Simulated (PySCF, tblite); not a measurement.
A database entry of computed molecular properties. Lists by class give the value and the number of equivalent atoms.

```json
{
 "formula": "C4H9NO2Si",
 "smiles": "CO[SiH2]/N=C(/C)C=O",
 "inchi": "InChI=1S/C4H9NO2Si/c1-4(3-6)5-8-7-2/h3H,8H2,1-2H3/b5-4-",
 "charge": 0,
 "multiplicity": 1,
 "geometry_level": "GFN2-xTB",
 "atoms_angstrom": [
  ["C", 3.09, 0.318, 0.68],
  ["O", 2.428, -0.476, -0.255],
  ["Si", 0.931, -1.101, -0.199],
  ["N", -0.159, 0.244, -0.007],
  ["C", -1.399, 0.254, -0.208],
  ["C", -2.235, 1.48, -0.037],
  ["C", -2.103, -0.994, -0.636],
  ["O", -1.531, -2.049, -0.713],
  ["H", 4.028, 0.656, 0.236],
  ["H", 3.309, -0.257, 1.583],
  ["H", 2.484, 1.185, 0.954],
  ["H", 0.95, -1.733, -1.504],
  ["H", 0.729, -1.96, 0.968],
  ["H", -3.024, 1.296, 0.691],
  ["H", -1.619, 2.31, 0.294],
  ["H", -2.708, 1.735, -0.985],
  ["H", -3.178, -0.895, -0.872]
 ],
 "electronic_structure_code": "PySCF",
 "results": {
  "GFN2-xTB geometry": {
   "point_group": "C1",
   "rotational_constants_GHz": [3.109, 1.033, 0.799]
  },
  "wB97X-D/def2-SVPD ground state and vertical TDDFT (core frozen in the response)": {
   "dipole_D": 3.79,
   "homo_eV": -9.17,
   "lumo_eV": -0.93,
   "S1_eV": 2.91,
   "strongest_line_of_8_singlets_eV": 5.62,
   "T1_tda_eV": 2.42,
   "polarisability_au": 87.2,
   "r2_bohr2_about_centre_of_nuclear_charge": 1436.9,
   "singlets_eV_and_f": [
    [2.91, 0.0],
    [4.11, 0.0],
    [5.22, 0.026],
    [5.62, 0.084],
    [6.25, 0.06],
    [6.51, 0.003],
    [6.96, 0.022],
    [7.19, 0.011]
   ],
   "triplets_tda_eV": [2.42, 3.56, 4.03]
  },
  "PBE0/pcSseg-1 ground state and GIAO shieldings, non-relativistic": {
   "shift_vs_computed_TMS_C_by_class_ppm": [
    [187.1, 1],
    [173.6, 1],
    [52.1, 1],
    [29.5, 1]
   ],
   "shift_vs_computed_TMS_H_by_class_ppm": [
    [9.26, 1],
    [5.0, 2],
    [4.06, 3],
    [2.65, 3]
   ],
   "shielding_other_nuclei_by_class_ppm": [
    ["N", -168.8, 1],
    ["O", -373.7, 1],
    ["O", 307.6, 1],
    ["Si", 388.7, 1]
   ],
   "charges_hirshfeld_e_by_atom": [-0.04, -0.24, 0.38, -0.22, 0.09, -0.12, 0.14, -0.16, 0.05, 0.04, 0.04, -0.09, -0.09, 0.05, 0.06, 0.05, 0.05]
  },
  "GFN2-xTB harmonic vibrations, gas phase": {
   "strongest_ir_bands_cm-1_km_per_mol_modes": [
    [720.2, 136.2, 1],
    [783.9, 177.3, 1],
    [809.2, 321.6, 1],
    [1160.4, 185.0, 1],
    [2241.5, 260.5, 1],
    [2363.6, 196.3, 1]
   ],
   "zpe_kcal_per_mol": 77.9
  }
 }
}
```

A dipole of 3.79 D is allowed in C1, and pure rotational transitions are dipole-allowed. S1 lies 5.33 eV below the HOMO–LUMO gap; its leading configuration is HOMO→LUMO, weight 0.94.

 NMR classes are plain means over equivalent atoms (diastereotopic ones count apart unless rotation or inversion swaps them), as if these changed places fast; in this geometry the members of some classes differ.

For the NMR shielding job (PBE0/pcSseg-1), time: 73 s wall (grids of density and orbitals included); peak memory 0.84 GiB. Hardware: an Arm Neoverse N1 with one thread, on a shared host.

The values belong to the conformer `[CH3:1][O:2][SiH2:3]/[N:4]=[C:5](/[CH3:6])[CH:7]=[O:8]`: C1–O2–Si3–N4 58°, O2–Si3–N4–C5 163°, N4–C5–C7–O8 5°.
